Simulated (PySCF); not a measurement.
C$_{3}$H$_{2}$N (SMILES [CH]=CC#N), doublet, geometry from GFN2-xTB, atoms displaced at random by about 0.03 Å a coordinate.

Input for PySCF:
```python
from pyscf import gto, scf, dft

mol = gto.M(
    atom='''
C    -0.16128756   -1.70510515   -0.02920039
C     0.56705591   -0.57016139   -0.02964434
C    -0.09316347    0.77324618    0.01022039
H     0.11422755   -2.73859326    0.07062385
H     1.61372757   -0.48994609   -0.07105837
N    -0.55396226    1.76367183   -0.00308737
''',
    basis='6-31g',
    spin=1,
    verbose=3,
)

mf = dft.UKS(mol)
mf.xc = 'tpss'
mf.kernel()
g = mf.nuc_grad_method()
grad = g.kernel()
```

Problem. What does this run give for the nuclear repulsion energy, HOMO energy, total energy?

Solution. 
```json
{
  "nuclear_repulsion_energy": "83.3020 Eh",
  "HOMO energy": "-6.90 eV",
  "total_energy": "-170.103498 Ha"
}
```

These values belong to the state on which the SCF converged, which isn't shown to be the lowest.
